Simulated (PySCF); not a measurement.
# 4-fluorophenylboronic acid, C₆H₆BFO₂

Cartesian coordinates in Å; atom numbers follow the order of the lines, from 1:
```xyz
16

O    -2.448    1.254   -0.144
B    -1.842    0.052    0.090
O    -2.518   -1.102    0.364
C    -0.282   -0.005    0.040
C     0.406   -1.205    0.275
C     1.795   -1.267    0.234
C     2.505   -0.105   -0.047
F     3.836   -0.152   -0.089
C     1.864    1.106   -0.286
C     0.474    1.144   -0.240
H    -3.408    1.250   -0.106
H    -3.476   -1.027    0.386
H    -0.166   -2.110    0.494
H     2.341   -2.195    0.415
H     2.462    1.993   -0.503
H    -0.044    2.088   -0.426
```

Method used: quadratic response CAM-B3LYP/aug-cc-pVDZ first hyperpolarisability, Taylor convention, gas phase in PySCF 2.14.0. Geometry: PBE0-D3(BJ)/def2-SVP.

Q: Give β for the processes computed.

A: In au, Taylor convention; the vector part is βᵢ = ⅓ Σⱼ (βᵢⱼⱼ + βⱼᵢⱼ + βⱼⱼᵢ); β∥ is 3/5 of the vector part along the dipole, the dipole points from − to +:
| process | λ (nm) | β vector norm | β∥ | β HRS | depolarisation ratio |
| --- | --- | --- | --- | --- | --- |
| static β(0;0,0) | ∞ | 378.6 | -227.1 | 171.9 | 3.86 |
| second harmonic β(−2ω;ω,ω) | 1907 | 399.6 | -239.8 | 181.0 | 3.88 |
| Pockels β(−ω;ω,0) | 1907 | 385.4 | -231.2 | – | – |
| second harmonic β(−2ω;ω,ω) | 1064 | 454.2 | -272.5 | 204.7 | 3.95 |
| Pockels β(−ω;ω,0) | 1064 | 401.2 | -240.7 | – | – |

Q: Which lowest excitations, dipole and polarisabilities go with it?

A: S1 5.26 eV (f = 0.000); S2 5.77 eV (f = 0.138); S3 6.16 eV (f = 0.000); dipole 3.75 D; isotropic α 91.6 au static, 91.9 au at 1907 nm, 92.7 au at 1064 nm, 93.0 au at 953.5 nm, 96.4 au at 532 nm.

Time and hardware: the PySCF run behind this (16 atoms in its input) took 45 s of wall time on one thread of AMD EPYC 9R45, with a peak memory of 1.2 GiB. The host was shared, so the time is rough.
